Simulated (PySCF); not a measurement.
PySCF input for Al(F)(Me)(NHMe) (C₂H₇AlFN), SMILES C[NH][Al]([CH3])[F], PBE/def2-TZVP. Geometry: B3LYP-D3(BJ)/def2-SVP. One conformer was computed; it need not be the lowest.

```python
import numpy as np
from pyscf import gto, scf, dft, lo
from pyscf.data import radii
from pyscf.prop.polarizability import rks as pol

mol = gto.M(
    atom='''
    Al   -0.10511893    0.52167056   -0.00000000
    F    -1.35107612    1.63912812    0.00000000
    C     1.74402673    1.11894614    0.00000000
    H     2.45946551    0.28100242    0.00000000
    H     1.95492706    1.74230756    0.88539189
    H     1.95492706    1.74230755   -0.88539189
    N    -0.61248036   -1.17675575    0.00000000
    C     0.20630496   -2.37561318    0.00000000
    H    -1.60680711   -1.39269568    0.00000000
    H     0.03683243   -3.01077815   -0.89053535
    H     0.03683242   -3.01077815    0.89053536
    H     1.27542614   -2.10794336   -0.00000000
    ''',
    basis='def2-TZVP',
    charge=0,
    spin=0,
    symmetry=True,
    max_memory=1600,
    verbose=4,
)
mf = dft.RKS(mol, xc='pbe').density_fit(auxbasis='def2-universal-jkfit')
mf.grids.level = 3
mf.conv_tol = 1e-10
mf.max_cycle = 100
mf.kernel()
mf.analyze()

# [left out here: the lines that compute and print the populations, bond orders and multipoles]
```

Log of the run:

```
PySCF version 2.14.0

[INPUT] verbose = 4
[INPUT] num. atoms = 12
[INPUT] num. electrons = 48
[INPUT] charge = 0
[INPUT] spin (= nelec alpha-beta = 2S) = 0
[INPUT] symmetry True subgroup None
[INPUT] Mole.unit = angstrom
[INPUT] Symbol           X                Y                Z      unit          X                Y                Z       unit  Magmom
[INPUT]  1 Al    -0.105118930000   0.521670560000   0.000000000000 AA   -0.198645988207   0.985814485648   0.000000000000 Bohr   0.0
[INPUT]  2 F     -1.351076120000   1.639128120000   0.000000000000 AA   -2.553163840240   3.097503229873   0.000000000000 Bohr   0.0
[INPUT]  3 C      1.744026730000   1.118946140000   0.000000000000 AA    3.295732873621   2.114501752739   0.000000000000 Bohr   0.0
[INPUT]  4 H      2.459465510000   0.281002420000   0.000000000000 AA    4.647716226714   0.531017614140   0.000000000000 Bohr   0.0
[INPUT]  5 H      1.954927060000   1.742307560000   0.885391890000 AA    3.694276736901   3.292484113159   1.673148185011 Bohr   0.0
[INPUT]  6 H      1.954927060000   1.742307550000  -0.885391890000 AA    3.694276736901   3.292484094262  -1.673148185011 Bohr   0.0
[INPUT]  7 N     -0.612480360000  -1.176755750000   0.000000000000 AA   -1.157420137075  -2.223746083007   0.000000000000 Bohr   0.0
[INPUT]  8 C      0.206304960000  -2.375613180000   0.000000000000 AA    0.389859872539  -4.489258288107   0.000000000000 Bohr   0.0
[INPUT]  9 H     -1.606807110000  -1.392695680000   0.000000000000 AA   -3.036425372904  -2.631813410065   0.000000000000 Bohr   0.0
[INPUT] 10 H      0.036832430000  -3.010778150000  -0.890535350000 AA    0.069603205202  -5.689546125325  -1.682867915744 Bohr   0.0
[INPUT] 11 H      0.036832420000  -3.010778150000   0.890535360000 AA    0.069603186305  -5.689546125325   1.682867934641 Bohr   0.0
[INPUT] 12 H      1.275426140000  -2.107943360000   0.000000000000 AA    2.410206096711  -3.983435636495   0.000000000000 Bohr   0.0

nuclear repulsion = 219.17080744068
[...]
MO #171 (A' #114), energy= 4.19400635707361 occ= 0
MO #172 (A' #115), energy= 4.24944804568431 occ= 0
MO #173 (A" #58), energy= 4.29476253765092 occ= 0
MO #174 (A' #116), energy= 4.302329855752 occ= 0
MO #175 (A" #59), energy= 4.5893197821179 occ= 0
MO #176 (A" #60), energy= 4.78949915252859 occ= 0
MO #177 (A' #117), energy= 4.79594794781773 occ= 0
MO #178 (A' #118), energy= 4.84916875680005 occ= 0
MO #179 (A" #61), energy= 4.97842967663284 occ= 0
MO #180 (A' #119), energy= 5.09934910888811 occ= 0
MO #181 (A' #120), energy= 5.16192407502041 occ= 0
MO #182 (A' #121), energy= 5.32852361846451 occ= 0
MO #183 (A' #122), energy= 5.56271639178526 occ= 0
MO #184 (A' #123), energy= 6.75688545797923 occ= 0
MO #185 (A" #62), energy= 6.76623400787385 occ= 0
MO #186 (A" #63), energy= 6.77536858978954 occ= 0
MO #187 (A' #124), energy= 6.77614225127454 occ= 0
MO #188 (A" #64), energy= 6.78015391316962 occ= 0
MO #189 (A' #125), energy= 6.78769822027452 occ= 0
MO #190 (A' #126), energy= 6.79017448203913 occ= 0
MO #191 (A' #127), energy= 7.95737151939737 occ= 0
MO #192 (A" #65), energy= 8.20091971594969 occ= 0
MO #193 (A' #128), energy= 8.25160323778075 occ= 0
MO #194 (A" #66), energy= 8.38172057125745 occ= 0
MO #195 (A' #129), energy= 8.53495168035036 occ= 0
MO #196 (A' #130), energy= 8.5737551262587 occ= 0
MO #197 (A" #67), energy= 9.05701299453291 occ= 0
MO #198 (A' #131), energy= 9.55206864242404 occ= 0
MO #199 (A' #132), energy= 9.63750007468432 occ= 0
MO #200 (A' #133), energy= 21.8928988695018 occ= 0
MO #201 (A' #134), energy= 22.0575530623175 occ= 0
MO #202 (A' #135), energy= 31.753849605632 occ= 0
MO #203 (A' #136), energy= 56.4157516740504 occ= 0
 ** Mulliken pop on meta-lowdin orthogonal AOs  **
 ** Mulliken pop  **
pop of  0 Al 1s           1.99996
pop of  0 Al 2s           1.99930
pop of  0 Al 3s           0.72392
pop of  0 Al 4s           0.00549
pop of  0 Al 5s           0.00024
pop of  0 Al 2px          1.99975
pop of  0 Al 2py          1.99975
pop of  0 Al 2pz          1.99967
pop of  0 Al 3px          0.42550
pop of  0 Al 3py          0.39625
pop of  0 Al 3pz          0.35581
pop of  0 Al 4px          0.00984
pop of  0 Al 4py          0.00859
pop of  0 Al 4pz          0.00149
pop of  0 Al 5px          0.00031
pop of  0 Al 5py          0.00021
pop of  0 Al 5pz          0.00015
pop of  0 Al 6px          0.00050
pop of  0 Al 6py          0.00059
pop of  0 Al 6pz          0.00008
pop of  0 Al 3dxy         0.00306
pop of  0 Al 3dyz         0.02033
pop of  0 Al 3dz^2        0.00177
pop of  0 Al 3dxz         0.00575
pop of  0 Al 3dx2-y2      0.00986
pop of  0 Al 4dxy         0.00351
pop of  0 Al 4dyz         0.00030
pop of  0 Al 4dz^2        0.00038
pop of  0 Al 4dxz         0.00048
pop of  0 Al 4dx2-y2      0.00180
pop of  0 Al 4f-3         0.00053
pop of  0 Al 4f-2         0.00041
pop of  0 Al 4f-1         0.00035
pop of  0 Al 4f+0         0.00098
pop of  0 Al 4f+1         0.00031
pop of  0 Al 4f+2         0.00007
pop of  0 Al 4f+3         0.00061
pop of  1 F 1s            1.99995
pop of  1 F 2s            1.83681
pop of  1 F 3s            0.00088
pop of  1 F 4s            0.00026
pop of  1 F 5s            0.00003
pop of  1 F 2px           1.88350
pop of  1 F 2py           1.88870
pop of  1 F 2pz           1.90044
pop of  1 F 3px           0.00182
pop of  1 F 3py           0.00160
pop of  1 F 3pz           0.00229
pop of  1 F 4px           0.00039
pop of  1 F 4py           0.00034
pop of  1 F 4pz           0.00007
pop of  1 F 3dxy          0.00251
pop of  1 F 3dyz          0.00060
pop of  1 F 3dz^2         0.00078
pop of  1 F 3dxz          0.00079
pop of  1 F 3dx2-y2       0.00117
pop of  1 F 4dxy          0.00051
pop of  1 F 4dyz          0.00010
pop of  1 F 4dz^2         0.00015
pop of  1 F 4dxz          0.00015
pop of  1 F 4dx2-y2       0.00018
pop of  1 F 4f-3          0.00005
pop of  1 F 4f-2          0.00002
pop of  1 F 4f-1          0.00001
pop of  1 F 4f+0          0.00001
pop of  1 F 4f+1          0.00002
pop of  1 F 4f+2          0.00000
pop of  1 F 4f+3          0.00004
pop of  2 C 1s            1.99985
pop of  2 C 2s            1.09148
pop of  2 C 3s            0.00133
pop of  2 C 4s            0.00280
pop of  2 C 5s            0.00027
pop of  2 C 2px           1.28128
pop of  2 C 2py           1.14812
pop of  2 C 2pz           1.12955
pop of  2 C 3px           0.00218
pop of  2 C 3py           0.00147
pop of  2 C 3pz           0.00095
pop of  2 C 4px           0.00030
pop of  2 C 4py           0.00017
pop of  2 C 4pz           0.00015
pop of  2 C 3dxy          0.00056
pop of  2 C 3dyz          0.00078
pop of  2 C 3dz^2         0.00059
pop of  2 C 3dxz          0.00013
pop of  2 C 3dx2-y2       0.00040
pop of  2 C 4dxy          0.00038
pop of  2 C 4dyz          0.00026
pop of  2 C 4dz^2         0.00008
pop of  2 C 4dxz          0.00039
pop of  2 C 4dx2-y2       0.00014
pop of  2 C 4f-3          0.00028
pop of  2 C 4f-2          0.00001
pop of  2 C 4f-1          0.00108
pop of  2 C 4f+0          0.00001
pop of  2 C 4f+1          0.00007
pop of  2 C 4f+2          0.00004
pop of  2 C 4f+3          0.00039
pop of  3 H 1s            0.86064
pop of  3 H 2s            0.00293
pop of  3 H 3s            0.00217
pop of  3 H 2px           0.00038
pop of  3 H 2py           0.00035
pop of  3 H 2pz           0.00004
pop of  4 H 1s            0.85476
pop of  4 H 2s            0.00346
pop of  4 H 3s            0.00222
pop of  4 H 2px           0.00024
pop of  4 H 2py           0.00020
pop of  4 H 2pz           0.00032
pop of  5 H 1s            0.85476
pop of  5 H 2s            0.00346
pop of  5 H 3s            0.00222
pop of  5 H 2px           0.00024
pop of  5 H 2py           0.00020
pop of  5 H 2pz           0.00032
pop of  6 N 1s            1.99989
pop of  6 N 2s            1.31936
pop of  6 N 3s            0.00188
pop of  6 N 4s            0.00160
pop of  6 N 5s            0.00016
pop of  6 N 2px           1.21489
pop of  6 N 2py           1.31243
pop of  6 N 2pz           1.68545
pop of  6 N 3px           0.00125
pop of  6 N 3py           0.00117
pop of  6 N 3pz           0.01915
pop of  6 N 4px           0.00031
pop of  6 N 4py           0.00078
pop of  6 N 4pz           0.00028
pop of  6 N 3dxy          0.00065
pop of  6 N 3dyz          0.00033
pop of  6 N 3dz^2         0.00223
pop of  6 N 3dxz          0.00007
pop of  6 N 3dx2-y2       0.00080
pop of  6 N 4dxy          0.00019
pop of  6 N 4dyz          0.00018
pop of  6 N 4dz^2         0.00023
pop of  6 N 4dxz          0.00003
pop of  6 N 4dx2-y2       0.00023
pop of  6 N 4f-3          0.00018
pop of  6 N 4f-2          0.00001
pop of  6 N 4f-1          0.00032
pop of  6 N 4f+0          0.00031
pop of  6 N 4f+1          0.00033
pop of  6 N 4f+2          0.00001
pop of  6 N 4f+3          0.00044
pop of  7 C 1s            1.99985
pop of  7 C 2s            1.02272
pop of  7 C 3s            0.00231
pop of  7 C 4s            0.00081
pop of  7 C 5s            0.00004
pop of  7 C 2px           1.06544
pop of  7 C 2py           0.98416
pop of  7 C 2pz           1.13708
pop of  7 C 3px           0.00261
pop of  7 C 3py           0.00271
pop of  7 C 3pz           0.00245
pop of  7 C 4px           0.00035
pop of  7 C 4py           0.00053
pop of  7 C 4pz           0.00011
pop of  7 C 3dxy          0.00107
pop of  7 C 3dyz          0.00258
pop of  7 C 3dz^2         0.00112
pop of  7 C 3dxz          0.00142
pop of  7 C 3dx2-y2       0.00111
pop of  7 C 4dxy          0.00006
pop of  7 C 4dyz          0.00008
pop of  7 C 4dz^2         0.00008
pop of  7 C 4dxz          0.00015
pop of  7 C 4dx2-y2       0.00017
pop of  7 C 4f-3          0.00021
pop of  7 C 4f-2          0.00002
pop of  7 C 4f-1          0.00106
pop of  7 C 4f+0          0.00001
pop of  7 C 4f+1          0.00017
pop of  7 C 4f+2          0.00005
pop of  7 C 4f+3          0.00040
pop of  8 H 1s            0.75980
pop of  8 H 2s            0.00453
pop of  8 H 3s            0.00376
pop of  8 H 2px           0.00057
pop of  8 H 2py           0.00023
pop of  8 H 2pz           0.00158
pop of  9 H 1s            0.88750
pop of  9 H 2s            0.00362
pop of  9 H 3s            0.00252
pop of  9 H 2px           0.00019
pop of  9 H 2py           0.00025
pop of  9 H 2pz           0.00047
pop of  10 H 1s           0.88750
pop of  10 H 2s           0.00362
pop of  10 H 3s           0.00252
pop of  10 H 2px          0.00019
pop of  10 H 2py          0.00025
pop of  10 H 2pz          0.00047
pop of  11 H 1s           0.88143
pop of  11 H 2s           0.00333
pop of  11 H 3s           0.00230
pop of  11 H 2px          0.00064
pop of  11 H 2py          0.00007
pop of  11 H 2pz          0.00011
 [note: PySCF takes these on meta-Lowdin orbitals]
 ** Mulliken atomic charges  **
charge of    0Al =      1.02213
charge of    1F =     -0.52416
charge of    2C =     -0.66547
charge of    3H =      0.13349
charge of    4H =      0.13879
charge of    5H =      0.13879
charge of    6N =     -0.56517
charge of    7C =     -0.23096
charge of    8H =      0.22953
charge of    9H =      0.10546
charge of   10H =      0.10546
charge of   11H =      0.11212
Dipole moment(X, Y, Z, Debye):  1.13626, -1.69437,  0.00000
Mulliken charges [ 0.5768 -0.3331 -0.5768  0.1343  0.1439  0.1439 -0.3695 -0.2781  0.2075
  0.1182  0.1182  0.1148] spin [0. 0. 0. 0. 0. 0. 0. 0. 0. 0. 0. 0.]
lowdin charges [ 0.005  -0.0176 -0.4837  0.1397  0.1458  0.1458 -0.0914 -0.3596  0.1807
  0.1078  0.1078  0.1197] spin [0. 0. 0. 0. 0. 0. 0. 0. 0. 0. 0. 0.]
meta_lowdin charges [ 1.0221 -0.5242 -0.6655  0.1335  0.1388  0.1388 -0.5652 -0.231   0.2295
  0.1055  0.1055  0.1121] spin [0. 0. 0. 0. 0. 0. 0. 0. 0. 0. 0. 0.]
IAO charges [ 1.2073 -0.5563 -0.8262  0.1611  0.1668  0.1668 -0.685  -0.3003  0.2617
  0.1322  0.1322  0.1397] spin [0. 0. 0. 0. 0. 0. 0. 0. 0. 0. 0. 0.]
bond order Al1-F2: Mayer 1.111, Wiberg (Lowdin) 1.687
bond order Al1-C3: Mayer 0.994, Wiberg (Lowdin) 1.183
bond order Al1-H4: Mayer 0.020, Wiberg (Lowdin) 0.113
bond order C3-H4: Mayer 0.942, Wiberg (Lowdin) 0.887
bond order Al1-H5: Mayer 0.021, Wiberg (Lowdin) 0.117
bond order C3-H5: Mayer 0.941, Wiberg (Lowdin) 0.883
bond order Al1-H6: Mayer 0.021, Wiberg (Lowdin) 0.117
bond order C3-H6: Mayer 0.941, Wiberg (Lowdin) 0.883
bond order Al1-N7: Mayer 1.247, Wiberg (Lowdin) 1.443
bond order Al1-C8: Mayer 0.042, Wiberg (Lowdin) 0.211
bond order N7-C8: Mayer 0.993, Wiberg (Lowdin) 1.428
bond order Al1-H9: Mayer 0.018, Wiberg (Lowdin) 0.109
bond order N7-H9: Mayer 0.904, Wiberg (Lowdin) 0.876
bond order C8-H10: Mayer 0.960, Wiberg (Lowdin) 0.928
bond order C8-H11: Mayer 0.960, Wiberg (Lowdin) 0.928
bond order C8-H12: Mayer 0.968, Wiberg (Lowdin) 0.911
dipole / D [ 1.1363 -1.6944  0.    ] traceless quadrupole (Buckingham) / D A [[-1.2854  5.6618  0.    ]
 [ 5.6618 -1.4832 -0.    ]
 [ 0.     -0.      2.7686]]
ESP charges [ 1.0009 -0.4539 -0.6875  0.1558  0.1458  0.1458 -0.7986  0.0179  0.3437
  0.0431  0.0431  0.0439]
Isotropic polarizability 59.0963428285
Polarizability anisotropy 16.5482234288
 [note: in bohr^3; PySCF takes this from the diagonal elements only. The xy element, 3.73 bohr^3, is left out, so the rotation-invariant anisotropy is larger]
```

The calculation finished and met its thresholds.

Cost: very roughly 60 core-seconds.
